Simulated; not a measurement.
The same ligand exchange along the group F, Cl, Br.

Isolated molecules relaxed with PBE0-D4/def2-TZVP; ΔE leaves out vibrations. CCSD(T)/CBS adds triple-zeta CCSD(T) − MP2 to the extrapolated MP2 energy (def2 sets, frozen cores). This one scheme is used for every species. DFT in def2-TZVPP. Elements past krypton have def2 core potentials. For Br, Te outer-core shells are correlated without core-valence functions, which leaves a few kJ/mol of doubt a bond. Scalar relativity is left out up to krypton. Each species was taken in one conformer, which may not be the lowest.

```tsv
reaction	MP2/CBS(def2) (kJ/mol)	PBE-D4 (kJ/mol)	HF/CBS(def2) (kJ/mol)	PBE0-D4 (kJ/mol)	CCSD(T)/CBS(def2) (kJ/mol)
`C=N[SiH2]F` + H₂Te → `C=N[SiH2][TeH]` + H–F	62	61	111	64	71
`C=N[SiH2]Cl` + H₂Te → `C=N[SiH2][TeH]` + HCl	33	32	58	35	36
`C=N[SiH2]Br` + H₂Te → `C=N[SiH2][TeH]` + HBr	22	16	44	21	24
```

Largest T1 diagnostic: 0.013, for `C=N[SiH2]F`.

Wall-clock times of runs on species here: CCSD(T)/def2-TZVPP single point (8 runs), 0.25 s to 1.7 min each. They ran on 2 to 4 threads of various AMD EPYC, Arm Neoverse and Intel Xeon processors (where recorded). Some shared hosts; development build.
